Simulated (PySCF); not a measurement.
Pt(Cp)(Me)2 (C₇H₁₁Pt), SMILES [CH3][Pt+2][CH3].c1cc[cH-]c1 (of its parts, which are bonded in the computed structure), charge +1, multiplicity 1.

Geometry: r2SCAN-D4/def2-SVP. The multiplicity is an assumed one; other spin states were not compared. The isomer is the one that the SMILES or the coordinates give; other isomers of the formula were not compared. The def2 effective core potentials stand for the cores of Pt; spin–orbit coupling is left out.

Computed with M06-2X/def2-SVP in PySCF.

Symmetry labels are those of the subgroup Cs that the program uses (full group Cs).

Computed valence orbital energies around the gap with their symmetry:
| orbital | symmetry | energy (eV) |
|---|---|---|
| HOMO−7 | A" | -16.75 |
| HOMO−6 | A' | -16.49 |
| HOMO−5 | A" | -16.46 |
| HOMO−4 | A' | -15.05 |
| HOMO−3 | A" | -14.79 |
| HOMO−2 | A' | -14.72 |
| HOMO−1 | A' | -13.62 |
| HOMO | A" | -13.00 |
| LUMO | A' | -7.29 |
| LUMO+1 | A" | -4.26 |
| LUMO+2 | A' | -3.26 |
| LUMO+3 | A' | -2.68 |
